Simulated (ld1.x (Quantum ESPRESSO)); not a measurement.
## Kr: ultrasoft pseudisation with BP86, fully relativistic reference atom.

```
Element                 : Kr (Z = 36)
Generator               : ld1.x (Quantum ESPRESSO) 7.5
Type                    : ultrasoft
Functional              : BP86
Relativity              : fully relativistic
Frozen core             : [Ar]
Valence charge          : 18
Reference configuration : 3d10 4s2 4p6
Partial waves           : 4s (bound): rcut 1.20, rcutus 1.55 bohr; 4s channel at 0.55 Ry: rcut 1.20, rcutus 1.55 bohr; 4p (bound): rcut 1.05, rcutus 1.20 bohr; 4p channel at 1.15 Ry: rcut 1.05, rcutus 1.20 bohr; 3d (bound): rcut 0.95, rcutus 1.25 bohr; 3d channel at -5.55 Ry: rcut 0.95, rcutus 1.25 bohr
Local potential         : all-electron potential smoothed inside 1.40 bohr (lloc = -1)
Core correction         : a·sin(br)/r model core inside 0.60 bohr
Augmentation charge     : PSQ, radius 1.00 bohr
```

Open shells are filled in proportion to 2j + 1 (rel_dist='average').

All-electron outer shells of the reference configuration (BP86, scalar-relativistic, ld1.x):

| shell | level (eV) | outermost node (bohr) | outermost maximum (bohr) |
| --- | --- | --- | --- |
| 3s | -264.08 | 0.22 | 0.47 |
| 3p | -195.31 | 0.20 | 0.46 |
| 3d | -81.55 | – | 0.41 |
| 4s | -23.17 | 0.64 | 1.34 |
| 4p | -9.35 | 0.67 | 1.55 |

(1) Does the generator finish with these settings?

Results:

(1) No. ld1.x (Quantum ESPRESSO) 7.5 stopped with "compute_chi: chi too large beyond r_c": the function χ = (ε − T − V_loc)φ does not vanish beyond the cutoff radius.

Cost: the calculation behind this lasted 0.12 s of wall time on one thread (processor not recorded).
